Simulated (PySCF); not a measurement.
# Bond length, frequency and bond energy of AtBr by level of theory

State: ¹Σ⁺ (singlet), closed shell. Set-up: At cc-pVDZ-PP with ECP60, Br cc-pVDZ-PP with ECP10; scalar-relativistic core potentials (PySCF 2.14). De refers to At + Br in their high-spin ground configurations, without counterpoise correction. A positive dipole means At(−)Br(+).

```json
{"Level": "RHF", "Re (Å)": "2.588", "ωe (cm⁻¹)": "250", "De (eV)": "0.470", "μ (D)": "-1.89"}
{"Level": "RHF-MP2", "Re (Å)": "2.603", "ωe (cm⁻¹)": "239", "De (eV)": "1.61", "μ (D)": "n/a"}
{"Level": "RHF-SCS-MP2", "Re (Å)": "2.615", "ωe (cm⁻¹)": "233", "De (eV)": "1.52", "μ (D)": "n/a"}
{"Level": "RHF-CCSD", "Re (Å)": "2.622", "ωe (cm⁻¹)": "228", "De (eV)": "1.45", "μ (D)": "n/a"}
{"Level": "RHF-CCSD(T)", "Re (Å)": "2.632", "ωe (cm⁻¹)": "221", "De (eV)": "1.54", "μ (D)": "n/a"}
{"Level": "PBE", "Re (Å)": "2.620", "ωe (cm⁻¹)": "226", "De (eV)": "2.18", "μ (D)": "-1.42"}
{"Level": "PBEsol", "Re (Å)": "2.595", "ωe (cm⁻¹)": "234", "De (eV)": "2.41", "μ (D)": "-1.36"}
{"Level": "r²SCAN", "Re (Å)": "2.602", "ωe (cm⁻¹)": "234", "De (eV)": "1.99", "μ (D)": "-1.51"}
{"Level": "M06-L", "Re (Å)": "2.634", "ωe (cm⁻¹)": "217", "De (eV)": "2.02", "μ (D)": "-1.59"}
{"Level": "PBE0", "Re (Å)": "2.588", "ωe (cm⁻¹)": "240", "De (eV)": "1.93", "μ (D)": "-1.52"}
{"Level": "BHandHLYP", "Re (Å)": "2.593", "ωe (cm⁻¹)": "242", "De (eV)": "1.54", "μ (D)": "-1.63"}
{"Level": "ωB97X", "Re (Å)": "2.585", "ωe (cm⁻¹)": "246", "De (eV)": "1.78", "μ (D)": "-1.68"}
```

Problem. Which functional lies closest to RHF-CCSD(T) in De, which farthest, and by how much do they differ from it?

Solution. Closest is BHandHLYP (-3.9 pm in Re, +9.5 % in ωe, +0.00 eV in De against RHF-CCSD(T) in the same basis), farthest PBEsol (-3.7 pm in Re, +5.9 % in ωe, +0.87 eV in De). CCSD(T) converges more slowly with the basis than the functionals do and binds too weakly in this one, so the order can change at the basis-set limit.

Problem. What does second-order correlation do here, going from RHF to RHF-MP2?

Solution. RHF-MP2 less RHF: +1.5 pm in Re, -4.4 % in ωe, +1.14 eV in De. Correlation nearly always deepens the well. The bond lengthens, as in strong covalent bonds, where excitations into antibonding orbitals dominate.

Problem. What does all correlation do here, going from RHF to RHF-CCSD(T)?

Solution. RHF-CCSD(T) less RHF: +4.4 pm in Re, -11.6 % in ωe, +1.07 eV in De. Correlation nearly always deepens the well. The bond lengthens, as in strong covalent bonds, where excitations into antibonding orbitals dominate.

Correlated steps freeze 8 core orbitals. Correlated levels converge slowly with the basis: in double zeta they bind strong bonds too weakly, by up to about 1 eV, and carry superposition errors of some tenths. These are scalar-relativistic numbers at best; spin–orbit coupling would shift them, the dissociation energy most. Where the molecule has an RHF reference, its open-shell atoms are computed with UHF.

The whole job (state search and all levels along the bond) took about 1.2 min on 1 thread of Intel Xeon Platinum 8375C @ 2.90GHz (shared host), peak memory 0.51 GiB.
